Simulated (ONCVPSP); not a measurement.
# What one change does to a pseudopotential (Th, ONCV)

Th, optimised norm-conserving Vanderbilt (ONCV), made with ONCVPSP 4.0.1 (PW91, fully relativistic). Core [Xe] 4f14 5d10, reference 6s2 6p6 6d3 7s1. Waves: 6s+7s: rc 2.90 bohr, ncon 3, nbas 6, qcut 3.9 1/bohr, 2 projectors; 6p: rc 2.45 bohr, ncon 4, nbas 8, qcut 5.9 1/bohr, 2 projectors, debl 0.6 Ha; 6d: rc 4.00 bohr, ncon 4, nbas 9, qcut 3.1 1/bohr, 2 projectors, debl 2.8 Ha; f scattering state at 0.39 Ha: rc 3.05 bohr, ncon 4, nbas 8, qcut 3.7 1/bohr, 2 projectors, debl 1.9 Ha. Local part: polynomial inside 2.15 bohr (lpopt 5, dvloc0 0 Ha). Core correction: Teter function, fcfact 5.25, rcfact 1.3.

Open shells are filled in proportion to 2j + 1.

In the p channel the program set the typed energies aside and used -0.752, 0.250 Ha (j = l + 1/2; the other j can differ). In the f channel the program set the typed energies aside and used -0.091, 1.809 Ha (j = l + 1/2; the other j can differ).

Change: s: qcut 4.3; p: qcut 6.5; d: qcut 3.4; f: qcut 4.1.

Cutoffs: the cutoffs (Ha) at which the residual kinetic energy of the hardest occupied pseudo-wave falls to 1 and 0.1 mHa per electron; they do not see the model core or the augmentation charge, which bear on the density cutoff. Errors are all-electron minus pseudo energies relative to the spin-unpolarised reference configuration.

Question: How do hardness, ghosts and transferability respond?

Answer: The potential gets harder (11 Ha and 13 Ha → 12 Ha and 15 Ha); the bound ghost in d disappears; of the 4 tests that both files solve, the error grows in 2 and shrinks in 1 by more than 15 % and 0.3 meV (median size 2.6 → 3.1 meV).

| quantity | base | changed |
| --- | --- | --- |
| cutoff, loose | 11 Ha | 12 Ha |
| cutoff, tight | 13 Ha | 15 Ha |
| loose cutoff by channel | s 4.1 Ha, p 11 Ha, d 3.6 Ha | s 5.2 Ha, p 12 Ha, d 3.9 Ha |
| bound ghosts | d3/2 | none |
| GHOST(+) flags under 300 eV | s at 46.9 eV, d5/2 at 205.2 eV | s at 50.0 eV, d3/2 at 201.6 eV |
| error for 6s2 6p6 6d2 7s2, meV [ΔE -1.43 eV] | -3.9 | -5.8 |
| error for 6s2 6p6 6d2 7s1, meV [ΔE 5.51 eV] | -0.6 | +0.4 |
| error for 6s2 6p6 6d2 7s0, meV [ΔE 17.73 eV] | -15 | -3.9 |
| error for 6s2 6p6 6d2 7s1.5, meV [ΔE 1.41 eV] | -1.3 | -2.2 |
| s: phases at 2.94 bohr within 0.05 rad from the reference energy up to (Ha; the scan ends near 5) | 1.4 | 1.6 |
| p3/2: phases at 2.49 bohr within 0.05 rad from the reference energy up to (Ha; the scan ends near 5) | 4.7 | 4.9 |
| p1/2: phases at 2.49 bohr within 0.05 rad from the reference energy up to (Ha; the scan ends near 5) | 4.8 | to the end of the scan |
| d5/2: phases at 4.06 bohr within 0.05 rad from the reference energy up to (Ha; the scan ends near 5) | 0.4 | 0.5 |
| d3/2: phases at 4.06 bohr within 0.05 rad from the reference energy up to (Ha; the scan ends near 5) | 0.2 | 0.4 |
| f7/2: phases at 3.10 bohr within 0.05 rad from the reference energy up to (Ha; the scan ends near 5) | 0.5 | 0.4 |
| f5/2: phases at 3.10 bohr within 0.05 rad from the reference energy up to (Ha; the scan ends near 5) | 0.4 | 0.4 |
| rms error of d²Exc/dni dnj with the model core, mHa | 2.81 | 2.79 |

Base: The cutoffs count occupied waves only; projector 2 of the f channel, the hardest unoccupied one, needs 38 Ha at the loose tolerance. Changed file: The cutoffs count occupied waves only; projector 2 of the f channel, the hardest unoccupied one, needs 37 Ha at the loose tolerance. A true bound ghost makes a file unfit for plane-wave use even where its test errors are small: the radial tests pick states by their node count and pass the ghost by.

Cost: two timed runs behind this took 7.5 s of wall time each, on one thread (processor not recorded).
